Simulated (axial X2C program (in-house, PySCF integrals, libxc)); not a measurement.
# Curves of CmF⁺ from open-shell CI on f8 s0

Computed with an axial X2C code built on PySCF integrals: two-component X2C with atomic mean-field Coulomb and Gaunt terms, basis Cm dyall-v3z, F dyall-v3z (cores contracted in-house). Orbitals come from Hartree–Fock averaged over the configuration Cm f8 s0; CI then distributes these electrons over the f, s shells of Cm.

Scan along the bond; masses Cm 247.070 u, F 18.998 u. Energies in cm⁻¹ from the lowest point; levels are followed by energy order within each Ω. Lowest level at 2.042 Å: 100% f8.

```
R (Å)  (1)Ω=6  (1)Ω=5  (1)Ω=4  (1)Ω=3  (1)Ω=2
1.899    2478    2863    3298    3752    4180
1.971     611    1043    1512    1988    2426
2.042       0     459     941    1421    1855
2.124     402     875    1359    1831    2251
2.205    1625    2099    2576    3033    3435
2.297    3679    4146    4608    5044    5421
2.410    6793    7243    7680    8087    8432
```

Question: Fit the curves (1)Ω=6, (1)Ω=5, (1)Ω=4, (1)Ω=3, (1)Ω=2 near their minima.

Answer: From the open-shell CI curves, Te from the lowest:

| level | Te (cm⁻¹) | Re (Å) | ωe (cm⁻¹) |
| --- | --- | --- | --- |
| (1)Ω=6 | 0 | 2.051 | 571.9 |
| (1)Ω=5 | 461 | 2.050 | 569.3 |
| (1)Ω=4 | 944 | 2.049 | 566.3 |
| (1)Ω=3 | 1423 | 2.049 | 563.0 |
| (1)Ω=2 | 1857 | 2.050 | 559.6 |

Without dynamic correlation distances can be off by several hundredths of an Å (long for ionic bonds, short for multiple bonds) and the wavenumbers are rough.

The 5 lowest curves are shown; the next is (1)Ω=1, from 2176 cm⁻¹.

Dynamic correlation is missing, so gaps between terms are too wide and other configurations may lie lower; the lowest level listed is that of this model, not necessarily the ground state. At most 4 roots were kept for each Ω > 0 (twice that for Ω = 0) within 2.2 eV of the lowest, so higher up levels can be missing between those listed; levels with Ω > 0 are doubly degenerate and listed once, Ω = 0 levels singly. States that fill the shells left empty in the average are placed too high.

Cost: 9 timed runs behind this (inputs of 2 atoms) took 3.9 to 65 s of wall time each (median 5.1 s), on one thread of Arm Neoverse N1. The hosts were shared, so the times are rough.
